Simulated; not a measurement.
Ideal-gas functions of `O[SiH2][O][ZnH]` at 800 K and 1 bar, from a frequency run at PBE0-D4/def2-TZVP.

Molar mass 129.51 g/mol, point group Cs (symmetry number 1), electronic degeneracy 1, moments of inertia 52.088, 260.355, 306.525 u Å². Harmonic wavenumbers (cm⁻¹, unscaled): 42, 63, 121, 344, 476, 478, 562, 703, 710, 792, 847, 958, 1003, 1038, 1998, 2190, 2204, 3926.

Use S(trans) = R[1.5 ln M + 2.5 ln T − 1.1517]; rotational temperatures θ = 24.2544 K / I; S(rot) = R[ln(√π/σ · √(T³/θAθBθC)) + 1.5]; for each mode x = 1.438777 ν̃/T, S = R[x/(eˣ − 1) − ln(1 − e⁻ˣ)] and H = RT x/(eˣ − 1); 1 cm⁻¹ = 0.0119627 kJ/mol; R = 8.31446 J/(mol·K).

Q: By hand: the entropy, in J/(mol·K).

A: Translation 190.0. Rotation: θ = 0.4656, 0.0932, 0.0791 K, giving 124.2. Vibration, mode by mode: 29.79, 26.43, 21.01, 12.44, 9.86, 9.82, 8.57, 6.90, 6.82, 6.04, 5.58, 4.75, 4.45, 4.24, 1.08, 0.81, 0.80, 0.06, in all 159.4. Electronic 0.0. Sum 473.6 J/(mol·K).

Q: By hand: H − E and G − E in kJ/mol, counted from the electronic energy.

A: Zero-point energy ½ × 18455 × 0.0119627 = 110.4; thermal vibration 57.0; translation, rotation and pV give 4 RT = 26.6. H − E = 194.0 kJ/mol, and G − E = 194.0 − 800 × 473.6/1000 = -184.9 kJ/mol.

Vibration gives 34 % of the entropy, 77.2 J/(mol·K) of it from the modes under 150 cm⁻¹: soft modes count most, and the harmonic formula is weakest for them. The sum counts one conformer and one mirror image; others add a mixing term.

Wall-clock times of runs on this molecule (8 atoms): PBE0-D4/def2-TZVP relaxation, 27 s; PBE0-D4/def2-TZVP vibrational analysis, 45 s. They ran on 4 threads of Intel Xeon 6975P-C. The hosts were shared with other jobs. The program was a development build.
